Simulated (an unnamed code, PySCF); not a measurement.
Input for PySCF:
```python
from pyscf import gto, scf, mp

mol = gto.Mole()
mol.atom = '''
    N     2.26898850   -0.34589154    0.26581677
    C     0.91756321   -0.12718200    0.07978234
    C     0.32384857    1.05784892    0.51488921
    C    -1.03918263    1.24264988    0.39414758
    C    -1.83576132    0.25579586   -0.16255361
    C    -1.25309513   -0.92291663   -0.59783701
    C     0.10910245   -1.11615687   -0.48096117
    H     2.68780582   -1.05943881   -0.30846466
    H     2.83930297    0.47425910    0.39407885
    H     0.94292242    1.83040004    0.94949780
    H    -1.48309267    2.16698132    0.73495964
    H    -2.90066566    0.40457570   -0.25771264
    H    -1.86492136   -1.69850304   -1.03570909
    H     0.56087799   -2.03726852   -0.82217146
'''
mol.basis = 'sto-3g'
mol.verbose = 4
mol.build()

mf = scf.RHF(mol)
mf.kernel()

pt = mp.MP2(mf, frozen=7)
pt.kernel()
print('E(MP2) = %.10f' % pt.e_tot)
```

Task: Convert this to an input for the unnamed code.

Result: One answer among several that fit: 
Unnamed-code input:
```yaml
crystal:
  periodic: [false, false, false]
  atoms:
    - {symbol: N, position_ang: [2.26898850, -0.34589154, 0.26581677]}
    - {symbol: C, position_ang: [0.91756321, -0.12718200, 0.07978234]}
    - {symbol: C, position_ang: [0.32384857, 1.05784892, 0.51488921]}
    - {symbol: C, position_ang: [-1.03918263, 1.24264988, 0.39414758]}
    - {symbol: C, position_ang: [-1.83576132, 0.25579586, -0.16255361]}
    - {symbol: C, position_ang: [-1.25309513, -0.92291663, -0.59783701]}
    - {symbol: C, position_ang: [0.10910245, -1.11615687, -0.48096117]}
    - {symbol: H, position_ang: [2.68780582, -1.05943881, -0.30846466]}
    - {symbol: H, position_ang: [2.83930297, 0.47425910, 0.39407885]}
    - {symbol: H, position_ang: [0.94292242, 1.83040004, 0.94949780]}
    - {symbol: H, position_ang: [-1.48309267, 2.16698132, 0.73495964]}
    - {symbol: H, position_ang: [-2.90066566, 0.40457570, -0.25771264]}
    - {symbol: H, position_ang: [-1.86492136, -1.69850304, -1.03570909]}
    - {symbol: H, position_ang: [0.56087799, -2.03726852, -0.82217146]}
basis:
  gaussian:
    orbitals: STO-3G
magnetization: {spin_polarized: false}
correlation: {method: mp2, electrons: outside_noble_gas}
accuracy: high
```

Both were run: PySCF gave -282.594302 Eh and the unnamed code -282.594302 Eh, 0.000 mEh apart.
